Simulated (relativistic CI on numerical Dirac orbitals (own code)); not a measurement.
## Sensitivity of the levels of Db LXVII to α and to the nuclear radius

Calculated at this level of theory: Dirac-Coulomb-Breit CI, separate exchange-only KLI orbitals for each configuration, derivatives by finite differences, unscaled Slater integrals, QED left out (own radial code, finite nucleus).

Configurations in the expansion (outside the closed core [Ar] 3d10): 4s²4p⁶4d³, 4s²4p⁶4d²4f, 4s²4p⁵4d⁴, 4s²4p⁶4d4f², 4s4p⁶4d⁴, 4p⁶4d⁵, 4s²4p⁶4d4f5s, 4s²4p⁶4d²5s. Levels of other configurations are missing.

With x = (α/α₀)² − 1 an excitation energy changes as ω = ω₀ + qx; K = 2q/ω₀ is the relative enhancement. Terms are leading LS components, so labels can repeat. The field-shift factor is F = δν/δ⟨r²⟩ for the transition from the lowest level.

Lowest level 4s²4p⁶4d³ ²D3/2.

```tsv
Level	ω₀ (cm⁻¹)	q (cm⁻¹)	F (GHz/fm²)
4s²4p⁶4d³ ⁴F5/2	884387	975000	169
4s²4p⁶4d³ ⁴P3/2	912172	973900	168
4s²4p⁶4d³ ²H9/2	941535	968900	172
4s²4p⁶4d³ ⁴P1/2	942163	974600	166
4s²4p⁶4d³ ²G7/2	944068	974500	169
4s²4p⁶4d³ ²D5/2	1072627	984600	171
4s²4p⁶4d³ ⁴F7/2	1813930	1.949e+06	338
4s²4p⁶4d³ ⁴F9/2	1844816	1.949e+06	341
4s²4p⁶4d³ ⁴P3/2	1863620	1.953e+06	334
4s²4p⁶4d³ ²P1/2	1880841	1.953e+06	335
4s²4p⁶4d³ ⁴P5/2	1881743	1.95e+06	331
4s²4p⁶4d³ ²H11/2	1896429	1.945e+06	345
4s²4p⁶4d³ ²F7/2	1937816	1.949e+06	337
```

At this charge energies of transitions that change n are usually good to better than 1 %, and those within a shell (Δn = 0) to a few per cent.

Question: Which transition from the lowest level has the largest |K|?

Answer: 4s²4p⁶4d³ ⁴F5/2 at 884387 cm⁻¹, K = 2.2.
